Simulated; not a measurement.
Input: A basis named .json is the Basis Set Exchange file of that set.

Input:
```yaml
crystal:
  periodic: [false, false, false]
  atoms:
    - {symbol: W, position_ang: [0.03710101, 0.05296509, 0.04995165]}
    - {symbol: O, position_ang: [1.51758210, -0.55095755, -0.55741779]}
    - {symbol: O, position_ang: [-0.51686346, -0.91891025, 1.34379327]}
    - {symbol: F, position_ang: [-1.19458044, 0.87105840, -1.10971402]}
basis:
  gaussian:
    orbitals: def2-QZVPP.json
hamiltonian:
  xc: pbe
magnetization: {spin_polarized: true, initial_magnetization: 1}
correlation: {method: rpa, electrons: outside_noble_gas}
```

What final total energy does it print?

-317.21887 Eh (RPA@PBE/def2-QZVPP). The basis has 252 functions.
